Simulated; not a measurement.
The polonium ion Po+, configuration [Hg] 6p(up 2.25, down 0.75) (fractional occupations, a model configuration).

Method: scalar-relativistic Kohn-Sham, PBE, spin-polarised, spherical densities, finite nucleus; Fermi nuclear charge, rms radius 5.5628 fm; computed with a radial shooting solver on a logarithmic mesh with Libxc functionals.

Energy parts (eV):
part                       energy
total                  -603687.82
kinetic                 686652.26
electron-nucleus      -1509653.40
Hartree                 230264.94
exchange-correlation    -10951.61

Orbitals (lengths in bohr, moments of r in powers of bohr; <r^-3> diverges for s and p1/2; r(max) is where P^2 peaks):
orbital,occ.,eigenvalue (eV),<r^2>,<1/r>,r(max),<r^-3>
1s up,1,-93219.18,0.0003356,105.2,0.009481,-
1s down,1,-93219.15,0.0003356,105.2,0.009481,-
2s up,1,-16833.08,0.005075,24.73,0.05526,-
2s down,1,-16833.08,0.005075,24.73,0.05526,-
2p up,3,-14366.20,0.004359,21.54,0.04622,32570
2p down,3,-14366.18,0.004359,21.54,0.04622,32570
3s up,1,-4092.041,0.03258,9.161,0.1559,-
3s down,1,-4092.026,0.03258,9.161,0.1559,-
3p up,3,-3389.324,0.03395,8.241,0.1565,7625
3p down,3,-3389.307,0.03395,8.241,0.1565,7625
3d up,5,-2692.812,0.02815,7.718,0.1275,911.3
3d down,5,-2692.797,0.02815,7.718,0.1275,911.3
4s up,1,-958.2118,0.1545,3.958,0.3496,-
4s down,1,-958.1871,0.1545,3.958,0.3496,-
4p up,3,-727.8994,0.1775,3.546,0.3697,1901
4p down,3,-727.8730,0.1775,3.546,0.3697,1901
4d up,5,-467.5280,0.1979,3.193,0.3748,202.3
4d down,5,-467.4982,0.1979,3.193,0.3748,202.3
4f up,7,-181.7210,0.2190,2.814,0.3346,42.12
4f down,7,-181.6870,0.2190,2.814,0.3346,42.12
5s up,1,-180.3164,0.7335,1.692,0.7531,-
5s down,1,-180.2442,0.7335,1.692,0.7532,-
5p up,3,-114.7644,0.9548,1.454,0.8394,374.7
5p down,3,-114.6931,0.9537,1.454,0.8395,374.7
5d up,5,-41.8230,1.590,1.117,0.9974,27.45
5d down,5,-41.6349,1.574,1.121,0.9969,27.64
6s up,1,-25.3600,4.593,0.6350,1.783,-
6s down,1,-24.4412,4.547,0.6407,1.769,-
6p up,2.25,-13.4359,7.741,0.4826,2.240,38.07
6p down,0.75,-12.3784,7.902,0.4808,2.229,38.09

The highest occupied level is 6p down at -12.378 eV. The electron density at the nucleus is 3.488e+06 e/bohr^3 (large components only). The spin density at the nucleus is -10.60 e/bohr^3 (1s -0.60, 2s 0.21, 3s 0.21, 4s 0.09, 5s 0.57, 6s -11.08). Summed over all electrons, <r^2> = 62.50 bohr^2, which gives a Langevin (diamagnetic) susceptibility term of -49.5 x 10^-6 cm^3/mol. The density falls to 0.001 e/bohr^3 at r = 4.35 bohr.

The calculation behind this took 0.25 s of wall time on one thread (processor not recorded).
